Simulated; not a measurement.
Computed with an electronic-structure code on PBE0-D4/def2-TZVP structures; ΔE is electronic, products minus reactants. CCSD(T)/CBS is the MP2 limit (def2-TZVPP, def2-QZVPP) plus CCSD(T) − MP2 in def2-TZVPP, frozen cores. Functionals use def2-TZVPP. One conformer a species, not always the lowest.

Consider the redistribution: `N=C(O)BN` + `BO[SiH2]B` → `BBC(=N)O` + `BO[SiH2]N`.

Question: Is it downhill or uphill in electronic energy at CCSD(T)/CBS, and by how much? (Estimate.)

Answer: The calculation gave: Uphill: ΔE = +88.2 kJ/mol.

Question: What do these levels give: LDA (SPW92), revPBE-D4, BLYP-D4, r2SCAN-D4, ωB97M-V, revPBE, HF/def2-SVP, CCSD/def2-SVP, HF/def2-QZVPP, MP2/def2-QZVPP, SCS-MP2/def2-QZVPP, MP2/CBS(def2)? (Estimate.)

Answer: The calculation gave: LDA (SPW92) 95.2, revPBE-D4 86.4, BLYP-D4 84.2, r2SCAN-D4 82.6, ωB97M-V 86.1, revPBE 86.1, HF/def2-SVP 95.0, CCSD/def2-SVP 111.1, HF/def2-QZVPP 76.4, MP2/def2-QZVPP 85.7, SCS-MP2/def2-QZVPP 85.7, MP2/CBS(def2) 85.1 kJ/mol.

Largest T1 diagnostic among the species: 0.015.

At CCSD(T), def2-SVP lies +25.5 kJ/mol from the extrapolated value and def2-TZVPP +2.2 kJ/mol. In def2-TZVPP, CCSD(T) changes the Hartree–Fock value by +13.0 kJ/mol (the triples alone add +2.1 kJ/mol) and MP2 changes it by +10.0 kJ/mol. Leaving LDA and LC-ωPBE aside and taking each functional with its dispersion term where it has one, the values, not all of them listed here, spread over 10.1 kJ/mol, from B97M-V to PBE-D4. LDA lies +6.3 kJ/mol from PBE without D4.

Wall-clock times of runs on species here (10 atoms): revPBE-D4/def2-TZVPP single point (4 runs), 2.1 to 2.7 s each; PBE0-D4/def2-TZVPP single point (4 runs), 2.8 to 3.5 s each; wB97M-V/def2-TZVPP single point (4 runs), 11 to 14 s each; PBE0-D4/def2-TZVP vibrational analysis (4 runs), 1.9 to 2.8 min each. They ran on 2 threads of Arm Neoverse V1 or Arm Neoverse V2. The hosts were shared, so the times are rough. The program was a development build.
